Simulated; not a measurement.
Species: the americium ion Am2+. Configuration: [Rn] 5f7 (the NIST ground configuration). Method: scalar-relativistic Kohn-Sham, PBE, spin-polarised, spherical densities, finite nucleus; open shells are filled with parallel spins first (spin-orbit coupling, left out, can overturn this in heavy ions); Fermi nuclear charge, rms radius 5.9048 fm; computed with a radial shooting solver on a logarithmic mesh with Libxc functionals.

X-ray form factor f0, the Fourier transform of the density (f0(0) = 93):

sin(theta)/lambda (1/angstrom),f0 (electrons)
0.05,91.990
0.1,89.181
0.15,85.126
0.2,80.468
0.25,75.733
0.3,71.245
0.4,63.459
0.5,57.131
0.6,51.835
0.8,43.325
1,36.862
1.25,30.640
1.5,25.645
2,18.522

The calculation behind this needed 0.31 s of wall time on one thread (processor not recorded).
